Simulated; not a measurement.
Species: Rn3+. Configuration: [Xe] 4f14 5d8 6s2 6p3 7s2 (not the ground configuration). Method: scalar-relativistic Kohn-Sham, r2SCAN, spin-polarised, spherical densities, finite nucleus; open shells are filled with parallel spins first (spin-orbit coupling, left out, can overturn this in heavy ions); meta-GGA in the generalised Kohn-Sham scheme; Fermi nuclear charge, rms radius 5.6915 fm; computed with a radial shooting solver on a logarithmic mesh with Libxc functionals.

X-ray form factor f0, the Fourier transform of the density (f0(0) = 83):

sin(theta)/lambda (1/angstrom)  f0 (electrons)
0.05                                    81.788
0.1                                     78.765
0.15                                    75.064
0.2                                     71.338
0.25                                    67.708
0.3                                     64.162
0.4                                     57.520
0.5                                     51.728
0.6                                     46.720
0.8                                     38.570
1                                       32.314
1.25                                    26.228
1.5                                     21.610
2                                       16.061

Cost: the run behind this took 0.41 s of wall time on one thread (processor not recorded).
